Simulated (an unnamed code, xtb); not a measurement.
**Two isomers of C3H4BClN2**

We compare a, `Bc1[nH]ncc1Cl`, a singlet, with b, `Bn1ccc(Cl)n1`, a singlet. Both are isolated molecules in the gas phase, relaxed with PBE-D3(BJ)/def2-SVP; the shapes shown needn't be the lowest conformers.

a (Å):

```xyz
11

C    -1.4452   -1.3023   -1.5697
C     0.1265    0.1926   -2.2477
C    -0.0863   -1.1724   -1.9676
B    -2.3009   -2.4821   -1.1414
Cl    1.0676   -2.4356   -2.0829
N    -1.9051    0.0025   -1.6534
N    -1.0097    0.8946   -2.0463
H    -1.8282   -3.5972   -1.0925
H    -3.4679   -2.2933   -0.8479
H    -2.8578    0.3061   -1.4384
H     1.0428    0.6918   -2.5827
```

b (Å):

```xyz
11

C    -1.3674   -0.0597   -1.4463
C    -0.2922    0.2095   -2.2562
C     0.1286   -1.0940   -2.7004
B    -2.5555   -2.1721   -0.7159
Cl    1.4513   -1.4056   -3.7546
N    -1.5510   -1.4425   -1.4292
N    -0.6094   -2.0742   -2.2167
H    -2.5728   -3.3747   -0.8112
H    -3.3321   -1.5177   -0.0542
H    -2.0302    0.5973   -0.8726
H     0.1515    1.1759   -2.5130
```

Q: Which of the two would you expect CCSD(T)/def2-SVP + ΔMP2/def2-TZVPP electronic energies to favour?

A: Structure b; the calculation gives E(b) − E(a) = −72.3 kJ/mol.

The same difference at several levels:

| level | geometry | E(b) − E(a) (kJ/mol) | departure from the last row (kJ/mol) | job, with rough time for the two |
| --- | --- | --- | --- | --- |
| GFN2-xTB | GFN2-xTB | −81.2 | −9.0 | optimisation |
| HF/STO-3G | GFN2-xTB | −98.7 | −26.4 | single point, 0.78 s |
| r2SCAN-D4/def2-SVP | GFN2-xTB | −56.3 | +15.9 | single point, 4.7 s |
| PBE-D3(BJ)/def2-SVP | PBE-D3(BJ)/def2-SVP | −54.2 | +18.1 | optimisation, 32 s |
| HF/def2-SVP | PBE-D3(BJ)/def2-SVP | −81.4 | −9.2 | part of the CCSD(T) run |
| MP2/def2-SVP | PBE-D3(BJ)/def2-SVP | −61.6 | +10.7 | part of the CCSD(T) run |
| CCSD(T)/def2-SVP | PBE-D3(BJ)/def2-SVP | −70.6 | +1.7 | single point |
| CCSD(T)/def2-SVP + ΔMP2/def2-TZVPP | PBE-D3(BJ)/def2-SVP | −72.3 |  | single point, 72 s |

As drawn, b has 1 B–N, 1 C–H in place of 1 C–B, 1 N–H.

The levels shown agree on the order. The largest departure from CCSD(T)/def2-SVP + ΔMP2/def2-TZVPP is that of HF/STO-3G, 26.4 kJ/mol. The last row adds to CCSD(T) the change of the MP2 difference between the two basis sets, here −1.7 kJ/mol.

With thermal terms from frequencies at re-optimised GFN2-xTB minima (ideal gas, soft modes damped towards free rotors, one conformer each, 298.15 K, 1 atm): the zero-point term adds +0.8 kJ/mol; ΔH is −72.2 and ΔG −70.7 kJ/mol.

The correlated steps freeze 11 core orbitals. Run with the unnamed code, xtb 6.7.1; the last row on 2 threads of Intel(R) Xeon(R) Platinum 8259CL CPU @ 2.50GHz (Skylake/Cascade Lake) on a shared host.
